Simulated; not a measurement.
def2 core potentials replace the inner electrons of Sb.

Cartesian coordinates (Å):
```xyz
65

Sb    -0.0032     0.0027    -0.2774
Si    -1.4240    -1.4190     1.3523
Si    -1.7165     1.7148    -1.4556
Si     1.7114    -1.7108    -1.4465
Si     1.4213     1.4202     1.3531
Si    -2.7549    -2.7507    -0.0629
Si    -2.8174     0.0792    -2.7408
Si    -2.7451     0.0251     2.6647
Si    -2.9694     2.9655     0.0616
Si     0.0798    -2.8168    -2.7353
Si     0.0235    -2.7419     2.6603
Si    -0.0764     2.8200    -2.7319
Si    -0.0232     2.7447     2.6628
Si     2.9687    -2.9701     0.0613
Si     2.8184    -0.0790    -2.7307
Si     2.7461    -0.0254     2.6607
Si     2.7551     2.7519    -0.0561
Si    -4.1163    -1.4398    -1.4787
Si    -4.1598     1.5151     1.4929
Si    -1.4446    -4.1133    -1.4787
Si    -1.4165    -1.4192    -3.9384
Si    -1.4694     1.4711     4.0216
Si    -1.5165     4.1558     1.4910
Si     1.5136    -4.1594     1.4897
Si     1.4742    -1.4734     4.0191
Si     1.4178     1.4167    -3.9310
Si     1.4463     4.1149    -1.4713
Si     4.1605    -1.5183     1.4903
Si     4.1165     1.4451    -1.4759
H     -3.6338    -3.6284     0.8005
H     -3.7171     0.7167    -3.7761
H     -3.6159    -0.8420     3.5490
H     -3.9525     3.9492    -0.5392
H      0.7209    -3.7173    -3.7674
H     -0.8453    -3.6125     3.5439
H     -0.7110     3.7213    -3.7674
H      0.8431     3.6183     3.5453
H      3.9493    -3.9535    -0.5450
H      3.7163    -0.7195    -3.7655
H      3.6171     0.8438     3.5426
H      3.6312     3.6277     0.8111
H     -4.7470    -2.3880    -2.4726
H     -5.2250    -0.7748    -0.7098
H     -5.2644     0.7954     0.7691
H     -4.7990     2.3758     2.5586
H     -2.3937    -4.7382    -2.4750
H     -0.7860    -5.2260    -0.7099
H     -2.4079    -2.4101    -4.5099
H     -0.7485    -0.7523    -5.1087
H     -2.4393     2.4417     4.6545
H     -0.7484     0.7493     5.1261
H     -2.3752     4.7952     2.5585
H     -0.8000     5.2608     0.7641
H      0.7932    -5.2606     0.7608
H      2.3676    -4.8031     2.5586
H      0.7576    -0.7546     5.1284
H      2.4448    -2.4477     4.6456
H      0.7457     0.7452    -5.0972
H      2.4073     2.4062    -4.5098
H      0.7862     5.2272    -0.7036
H      2.3949     4.7403    -2.4678
H      4.8011    -2.3738     2.5598
H      5.2644    -0.8004     0.7625
H      5.2325     0.7871    -0.7113
H      4.7368     2.3959    -2.4730
```
Charge 0, spin multiplicity 2.

**Question.** What highest occupied spin orbital, total energy and dipole moment does PBE-D3(BJ)/def2-SVP give?

**Answer.** 
```yaml
highest_occupied_spin_orbital: -3.65 eV
total_energy: -227527.49 eV
dipole_moment: 0.60 D
```
